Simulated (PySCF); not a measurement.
One of the candidates below gave these computed data.

All candidates are C4H8Si.

| technique | computed result |
| --- | --- |
| Polarisability | 74.5 au [CAM-B3LYP/def2-SVPD] |
| 1H NMR | chemical shifts (computed TMS as zero) by class: 6.43 (1 H), 4.04 (3 H), 2.41 (2 H), 1.22 (2 H) ppm [GIAO PBE/pcSseg-2] |
| Triplet | lowest triplet excitation (Tamm–Dancoff): 4.07 eV [TDA CAM-B3LYP/def2-SVPD] |
| 13C NMR | chemical shifts (computed TMS as zero) by class: 127.9 (1 C), 104.5 (1 C), 14.0 (1 C), 10.9 (1 C) ppm [GIAO PBE/pcSseg-2] |
| NMR, other nuclei | isotropic shieldings of nuclei other than C and H, by class: 399 (1 Si) ppm [GIAO PBE/pcSseg-2] |
| Valence photoelectron | vertical ionisation energy: 8.85 eV [ΔSCF CAM-B3LYP/def2-SVPD] |
| Dipole | 0.89 D [CAM-B3LYP/def2-SVPD] |
| Rotational structure | rotational constants A, B, C: 9.818, 2.059, 1.965 GHz [PBE0-D3(BJ)/def2-SVP] |

Gas-phase values; electronic properties from PySCF, density fitting. Levels stand in brackets. Isolated species at its PBE0-D3(BJ)/def2-SVP geometry (one conformer only). Each NMR value is the plain mean over a class of atoms that symmetry, rotation or inversion makes alike.

Task: Which candidate is it?
A. `C#C[SiH2]CC`
B. `C=C[C@H]1C[SiH2]1`
C. `[SiH3]CC1=CC1`
D. `C=C[SiH]1CC1`

Result: C. It is `[SiH3]CC1=CC1`. Numbering: `[SiH3:1][CH2:2][C:3]1=[CH:4][CH2:5]1`. Its formula, C4H8Si, gives 2 degrees of unsaturation: 1 ring and 1 π bond in the structure found. 4 carbons fall into 4 classes; from least to most shielded: fully substituted alkene carbon [C3] (127.9 ppm), alkene CH carbon [C4] (104.5 ppm), chain sp3 carbon bound to silicon [C2] (14.0 ppm), allylic carbon [C5] (10.9 ppm). Hydrogen classes from least to most shielded: 1 H on an alkene CH carbon, C4 (6.43 ppm), 3 H on an SiH3 silicon, Si1 (4.04 ppm), 2 H on an sp3 carbon bound to silicon, C2 (2.41 ppm), 2 H on an allylic carbon, C5 (1.22 ppm). The other shieldings belong to: 399 ppm, SiH3 silicon [Si1]. The first electron is taken from the HOMO, whose largest Löwdin shares are 0.30 on the alkene CH carbon, 0.25 on the fully substituted alkene carbon, 0.15 on the allylic carbon and 0.07 on the sp3 carbon bound to silicon. The optimised geometry has point group C1 and is an asymmetric top.

The others, at the same levels:
- `C=C[C@H]1C[SiH2]1` fails: its computed 13C shifts are 148.8 (1 C), 109.9 (1 C), 18.6 (1 C), -3.7 (1 C) ppm, 1H shifts are 6.74 (1 H), 4.84 (1 H), 4.78 (1 H), 3.09 (1 H), 2.30 (1 H), 2.20 (1 H), 1.41 (1 H), 0.80 (1 H) ppm and vertical ionisation energy is 8.29 eV (against 8.85 eV).
- `C#C[SiH2]CC` fails: its computed 13C shifts are 102.5 (1 C), 87.2 (1 C), 10.5 (1 C), 8.5 (1 C) ppm, 1H shifts are 4.45 (2 H), 2.07 (1 H), 1.20 (3 H), 0.84 (2 H) ppm and vertical ionisation energy is 10.20 eV (against 8.85 eV).
- `C=C[SiH]1CC1` fails: it has 3 carbon classes against 4; its computed 13C shifts are 143.9 (1 C), 140.2 (1 C), 0.4 (2 C) ppm, 1H shifts are 6.63 (1 H), 6.12 (1 H), 5.86 (1 H), 3.18 (1 H), 0.80 (2 H), 0.73 (2 H) ppm and vertical ionisation energy is 8.52 eV (against 8.85 eV).

Each candidate is one conformer, not necessarily the lowest. The conformers computed, where there is a choice (atom-mapped SMILES and torsion angles):
- `[SiH3:1][CH2:2][C:3]1=[CH:4][CH2:5]1`: Si1–C2–C3–C4 -101°
- `[CH2:1]=[CH:2][C@H:3]1[CH2:4][SiH2:5]1`: C1–C2–C3–C4 0°
- `[CH:1]#[C:2][SiH2:3][CH2:4][CH3:5]`: C2–Si3–C4–C5 58°
- `[CH2:1]=[CH:2][SiH:3]1[CH2:4][CH2:5]1`: C1–C2–Si3–C4 -27°

Wall-clock times with 13 atoms in the input: PBE0-D3(BJ)/def2-SVP geometry optimisation, 32 s; TDDFT CAM-B3LYP/def2-SVPD (4 runs), 35 to 94 s each; PBE/pcSseg-2 NMR shielding (4 runs), 45 to 94 s each. They ran on one thread of various Arm Neoverse processors. The times give a sense of scale, and aren't a controlled comparison. The hosts were shared with other jobs, which can slow a run.
